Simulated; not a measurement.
Question: Lr7+, configuration [Hg] 5f12 6p4 (not the ground configuration). Calculated with a radial shooting solver on a logarithmic mesh with Libxc functionals: non-relativistic Kohn-Sham, PBE, spin-polarised, spherical densities, point nucleus; open shells are filled with parallel spins first (spin-orbit coupling, left out, can overturn this in heavy ions); relativity is left out, which matters for an element this heavy. Some entries of the table are withheld. Estimate them.

orbital,occ.,eigenvalue (eV),<1/r> (bohr^-1)
1s up,1,-127110.1,102.4
1s down,1,-127110.0,102.4
2s up,1,-22633.32,24.41
2s down,1,-22633.22,24.41
2p up,3,-21984.86,24.46
2p down,3,-21984.74,24.46
3s up,1,-5986.279,9.711
3s down,1,-5985.714,9.711
3p up,3,-5660.887,9.683
3p down,3,-5660.344,9.683
3d up,5,-5052.730,9.648
3d down,5,-5052.308,9.648
4s up,1,-1667.872,4.500
4s down,1,-1667.571,4.501
4p up,3,-1511.523,4.431
4p down,3,-1511.202,4.431
4d up,5,-1218.363,4.298
4d down,5,-1218.002,4.298
4f up,7,-807.3831,4.100
4f down,7,-806.8904,4.100
5s up,1,-443.7359,2.166
5s down,1,-442.0670,2.167
5p up,3,-378.6103,2.080
5p down,3,-376.9041,2.081
5d up,5,-262.0076,1.891
5d down,5,-260.2024,1.893
6s up,1,-132.8210,(1)
6s down,1,-130.0790,(2)
5f up,7,(3),(4)
5f down,5,(5),(6)
6p up,3,-112.0830,0.8955
6p down,1,-109.4230,0.8917

Answer: 
(1) 6s up <1/r> (bohr^-1): 0.9717
(2) 6s down <1/r> (bohr^-1): 0.9705
(3) 5f up eigenvalue (eV): -119.7191
(4) 5f up <1/r> (bohr^-1): 1.498
(5) 5f down eigenvalue (eV): -117.6086
(6) 5f down <1/r> (bohr^-1): 1.503

Time and hardware: the run behind this took 0.19 s on one thread (processor not recorded).
